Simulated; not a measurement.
Cu(IMe)(CN) (C6H8CuN3). Charge 0, multiplicity 1. Geometry PBE-D4/def2-SVP, basis def2-TZVP.

Cartesian coordinates in Å:
```
Cu -0.283 1.771 1.090
C -0.028 0.170 0.108
N -0.641 -0.208 -1.057
C -1.629 0.608 -1.745
C -0.195 -1.450 -1.484
C 0.727 -1.871 -0.560
N 0.812 -0.872 0.397
C 1.675 -0.904 1.568
H -1.277 0.879 -2.760
H -2.595 0.070 -1.823
H -1.774 1.532 -1.152
H -0.563 -1.929 -2.396
H 1.319 -2.790 -0.510
H 1.519 0.037 2.127
H 1.418 -1.762 2.220
H 2.739 -0.978 1.268
C -0.533 3.349 2.051
N -0.690 4.348 2.657
```

| run | HOMO (eV) | LUMO (eV) |
| --- | --- | --- |
| A | -5.33 | -1.68 |
| B | -5.49 | -1.66 |
| C | -9.82 | 2.32 |
| D | -5.41 | -1.81 |
| E | -6.77 | -0.88 |

The runs used BLYP, HF, PBE, PBE0, r2SCAN. Estimate which is which.

A BLYP (0 % exact exchange); B r2SCAN (0 % exact exchange); C HF (100 % exact exchange); D PBE (0 % exact exchange); E PBE0 (25 % exact exchange). Exact exchange lowers occupied and raises empty levels; among semilocal functionals meta-GGAs tend to open the gap a little, and such runs are hard to tell apart. The gap grows from 3.60 eV (PBE) to 12.14 eV (HF).

Cost: 5 timed runs behind this (inputs of 18 atoms) took 6 to 8.5 s of wall time each (median 6.5 s), on one NVIDIA H100 GPU, with 2 threads of AMD EPYC 7R13. Of these: PBE-D4/def2-TZVP single point, 8.5 s. The hosts and some GPUs were shared, so the times are rough. The program was a development build.
